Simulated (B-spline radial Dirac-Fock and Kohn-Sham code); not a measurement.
# Two-hole binding energies of Bk²⁸⁺

System: Bk²⁸⁺, 1s2 2s2 2p6 3s2 3p6 3d10 4s2 4p6 4d10 4f14 5s2 5p6 5d1.

The run's input, task.json:

```json
{"items": [{
  "Z": 97,
  "q": 28,
  "cfg": [[1, 0, 2], [2, 0, 2], [2, 1, 6], [3, 0, 2], [3, 1, 6], [3, 2, 10], [4, 0, 2], [4, 1, 6], [4, 2, 10], [4, 3, 14], [5, 0, 2], [5, 1, 6], [5, 2, 1]],
  "A": 247,
  "rrms": 5.8153,
  "do": ["binding", "quiet", "double"]
}]}
```

Run with: `python xray_run.py task.json out`

These are calculated numbers from a radial finite-basis atomic code; the model is Dirac-Fock (average of configuration) total-energy differences with a finite nucleus, the Breit interaction including its frequency dependence, and self-energy and vacuum-polarisation corrections. U is the two-hole binding energy less the two single-hole energies, the effective repulsion of the holes after relaxation. Each two-hole energy is an average over J within one jj subconfiguration.

```csv
holes,E(a) (eV),E(b) (eV),E(ab) (eV),U (eV)
1s⁻¹ 2p3/2⁻¹,132347.0,20230.6,153087.1,509.6
1s⁻¹ 3d5/2⁻¹,132347.0,4912.6,137431.1,171.5
2s⁻¹ 3p1/2⁻¹,26062.6,6931.7,33176.7,182.4
2s⁻¹ 3p3/2⁻¹,26062.6,5766.2,31987.7,158.9
2s⁻¹ 3d3/2⁻¹,26062.6,5139.0,31379.3,177.7
2p1/2⁻¹ 3p3/2⁻¹,25167.6,5766.2,31100.7,167.0
2p1/2⁻¹ 3d3/2⁻¹,25167.6,5139.0,30484.0,177.4
2p3/2⁻¹ 3s⁻¹,20230.6,7336.9,?,?
2p3/2⁻¹ 3p1/2⁻¹,20230.6,6931.7,27343.9,181.6
3p1/2⁻¹ 3p3/2⁻¹,6931.7,5766.2,12820.9,123.0
3d5/2⁻²,4912.6,4912.6,9958.6,133.5
4f5/2⁻²,1267.0,1267.0,2598.7,64.7
4f5/2⁻¹ 4f7/2⁻¹,1267.0,1251.5,2584.1,65.7
5p1/2⁻¹ 5p3/2⁻¹,1014.1,919.3,1969.7,36.3
```

Question: Give the missing two-hole energy and U.

Answer: E(ab) = 27734.3 eV and U = 166.9 eV.
